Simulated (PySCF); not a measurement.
This PySCF input asks for the NMR shieldings of SMILES FC(F)/C=C/[C@@H](F)[BH2-][PH3+], C$_{4}$H$_{9}$BF$_{3}$P; the geometry comes from GFN2-xTB.

```python
import basis_set_exchange as bse
import numpy as np
from pyscf import gto, dft
from pyscf.prop import nmr

atoms = """
F     3.834545    0.375385   -0.385482
C     2.781792   -0.479977   -0.295034
F     2.706727   -1.087991   -1.516745
C     1.515049    0.241881    0.010947
C     0.709238   -0.097235    1.009249
C    -0.605614    0.515209    1.287764
F    -0.738273    1.710409    0.538709
B    -1.855321   -0.466465    0.793649
P    -2.083445    0.198990   -0.998319
H     3.039784   -1.255162    0.442587
H     1.294300    1.071759   -0.644616
H     0.956732   -0.923165    1.661956
H    -0.672299    0.818527    2.335786
H    -1.569583   -1.616736    0.727934
H    -2.867825   -0.261994    1.379072
H    -2.607490    1.456888   -1.187155
H    -0.959201    0.306779   -1.784984
H    -2.887872   -0.500785   -1.880282
"""
names = dict.fromkeys(["F", "C", "B", "P", "H"], "pcSseg-1")
basis = {el: gto.basis.parse(bse.get_basis(n, elements=[el], fmt="nwchem")) for el, n in names.items()}
mol = gto.M(atom=atoms, basis=basis, charge=0, verbose=0)
mf = dft.RKS(mol, xc="PBE0")
mf.grids.level = 2
mf.grids.alignment = dft.numint.BLKSIZE   # the property module wants whole blocks of grid points
mf.conv_tol = 1e-9
mf.kernel()

calc = nmr.RKS(mf)   # GIAO
C = mf.mo_coeff
Co = C[:, mf.mo_occ > 0]
resp = mf.gen_response(singlet=True, hermi=2)
def vind(x):   # induced exchange potential for any number of trial vectors
    d = np.einsum("pi,xij,qj->xpq", C, 2 * x.reshape(-1, C.shape[1], Co.shape[1]), Co, optimize=True)
    return np.einsum("xpq,pi,qj->xij", resp(d - d.transpose(0, 2, 1)), C, Co, optimize=True).ravel()
mo1, _ = nmr.rhf.solve_mo1(calc, with_cphf=vind)
sigma = calc.kernel(mo1)
for i, s in enumerate(sigma):   # ppm
    print("%2d %-2s %9.2f" % (i, mol.atom_pure_symbol(i), np.trace(s) / 3))
```

Q: What does it print?

A: 
```
 0 F     298.05
 1 C      63.30
 2 F     290.59
 3 C      65.39
 4 C      33.09
 5 C      91.31
 6 F     379.99
 7 B     138.81
 8 P     492.11
 9 H      25.43
10 H      25.88
11 H      25.32
12 H      26.07
13 H      30.40
14 H      29.52
15 H      28.01
16 H      27.72
17 H      28.40
```

These numbers come from an equivalent density-fitted implementation of the same equations, which agrees with the script to about 0.01 ppm for H and up to a few tenths of a ppm for heavy atoms, so last digits may differ.

Size and cost of the density-fitted run: 205 basis functions, 89 s wall time on 1 thread of an Arm Neoverse N1, shared host; peak memory 0.92 GiB.
